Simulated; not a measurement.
Reaction (cleavage of the B–Si bond): `B[SiH](C)B[SiH3]` + `BO` → `BOB[SiH3]` + `B[SiH2]C`

Computed with an electronic-structure code on PBE0-D4/def2-TZVP structures; ΔE is electronic, products minus reactants. CCSD(T)/CBS is the MP2 limit (def2-TZVPP, def2-QZVPP) plus CCSD(T) − MP2 in def2-TZVPP, frozen cores. This one scheme is used for every species. DFT in def2-TZVPP. B3LYP here is the variant with VWN-RPA as its local correlation; programs differ in this. Each species was taken in one conformer, which may not be the lowest.

`B[SiH](C)B[SiH3]`:

Cartesian coordinates in Å:
```
B 0.888 -2.021 -0.749
Si -0.718 -0.902 -0.305
C -1.178 0.369 -1.613
B -0.047 -0.129 1.419
Si 0.781 1.690 1.554
H 1.062 -3.075 -0.213
H 1.732 -1.630 -1.502
H -1.880 -1.796 -0.008
H -0.321 1.007 -1.840
H -1.995 1.009 -1.271
H -1.494 -0.116 -2.539
H -0.020 -0.845 2.378
H 0.234 2.676 0.580
H 0.737 2.298 2.912
H 2.218 1.466 1.197
```

`BO`:

Z-matrix (Å, degrees):
```
B
O 1 1.348
H 1 1.196 2 116.8
H 1 1.202 2 120.7 3 -180.0
H 2 0.961 1 113.5 3 180.0
```

`BOB[SiH3]`:

Z-matrix (Å, degrees):
```
Si
B 1 2.028
H 1 1.491 2 109.1
H 1 1.491 2 109.1 3 -116.7
H 1 1.487 2 113.8 3 121.6
O 2 1.368 1 120.4 3 -121.4
H 2 1.204 1 121.5 3 58.6
B 6 1.368 2 124.7 1 -179.9
H 8 1.199 6 119.5 2 -0.2
H 8 1.195 6 117.3 2 179.9
```

`B[SiH2]C`:

```xyz
10

B    -1.584   -0.531   -0.807
Si    0.252    0.249   -0.571
C     0.960    0.173    1.165
H    -2.196   -1.070    0.070
H    -2.112   -0.474   -1.880
H     0.213    1.669   -1.039
H     1.155   -0.480   -1.516
H     1.027   -0.862    1.509
H     1.961    0.608    1.203
H     0.325    0.719    1.866
```

```tsv
level	ΔE (kJ/mol)	difference from CCSD(T)/CBS
PBE-D4	-85.8	22.1
r2SCAN-D4	-98.2	9.7
PBE0-D4	-96.0	11.9
B3LYP-D4	-108.9	-1.0
ωB97X-V	-111.5	-3.6
ωB97M-V	-111.9	-4.0
B2PLYP	-117.2	-9.3
PBE	-91.3	16.6
r2SCAN	-100.0	7.9
PBE0	-101.2	6.7
B3LYP	-117.5	-9.6
HF/def2-TZVPP	-143.8	-35.9
MP2/def2-TZVPP	-113.7	-5.8
SCS-MP2/def2-TZVPP	-120.1	-12.2
CCSD/def2-TZVPP	-113.6	-5.7
CCSD(T)/def2-TZVPP	-108.8	-0.9
HF/def2-QZVPP	-145.0	-37.1
MP2/def2-QZVPP	-113.7	-5.8
SCS-MP2/def2-QZVPP	-120.0	-12.1
HF/CBS(def2)	-145.2	-37.3
MP2/CBS(def2)	-112.9	-5.0
CCSD/CBS(def2)	-112.8	-4.9
CCSD(T)/CBS	-107.9	0
```

Largest T1 diagnostic among the species: 0.015.

The D4 term adds +8.6 kJ/mol with B3LYP and +5.2 kJ/mol with PBE0; it sums over pairs of atoms, weighted by their polarisabilities, and B3LYP, whose exchange is more repulsive, gets the larger term. From PBE to PBE0 (25 % exact exchange), in def2-TZVPP and without D4, ΔE moves by −9.9 kJ/mol. In def2-TZVPP, CCSD(T) changes the Hartree–Fock value by +35.0 kJ/mol (the triples alone add +4.8 kJ/mol) and MP2 changes it by +30.0 kJ/mol.

CCSD(T)/CBS has its own doubt, a few kJ/mol and more with outer-core shells, so smaller differences from it don't rank the levels.

Wall-clock times of runs on species here (5 to 15 atoms): PBE-D4/def2-TZVPP single point (4 runs), 0.75 to 2.9 s each on 2 to 4 threads; B3LYP-D4/def2-TZVPP single point (4 runs), 0.85 to 5.5 s each on 2 to 4 threads; wB97X-V/def2-TZVPP single point (4 runs), 2.3 to 9.5 s each on 2 to 4 threads; MP2/def2-QZVPP single point (3 runs), 17 to 29 s each on 2 to 4 threads; PBE0-D4/def2-TZVP relaxation (4 runs), 3.9 to 83 s each on 2 to 4 threads; PBE0-D4/def2-TZVP vibrational analysis (3 runs), 13 s to 2.1 min each on 2 threads. They ran on various Arm Neoverse and Intel Xeon processors (where recorded). Some hosts were shared, so the times are rough. The program was a development build.
